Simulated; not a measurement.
Results of a calculation; reference values are marked as such.
All-electron atom: Np II in [Rn] 5f4 6d1 7s1. Code: a radial shooting solver on a logarithmic mesh with Libxc functionals. Model: Dirac Kohn-Sham, PBE, spin-unpolarised, spherical densities, finite nucleus; open shells fill j = l - 1/2 first; Fermi nuclear charge, rms radius 5.7436 fm.

Radial electron density D(r) = 4 pi r^2 rho(r):

r (bohr),D(r) (e/bohr)
0.002251,63.84
0.003076,86.66
0.004235,111.9
0.005833,133.7
0.007968,144.7
0.01097,141.2
0.01511,129.7
0.02065,129.9
0.02843,154.7
0.03915,179.8
0.05349,166.7
0.07366,145.8
0.1014,169.3
0.1386,161.5
0.1908,111.1
0.2628,124.3
0.3591,104.1
0.4945,50.69
0.6809,39.25
0.9377,24.90
1.281,13.64
1.764,7.766
2.43,3.012
3.319,1.021
4.571,0.3281
6.295,0.05633
8.6,0.003329

D(r) has 4 maxima, at r = 0.00863, 0.0414, 0.116, 0.287 bohr, and minima at 0.0177, 0.0731, 0.205 bohr, inside which lie 2.07, 10.89, 30.17 electrons.

Timing: the run behind this took 0.3 s of wall time on one thread (processor not recorded).
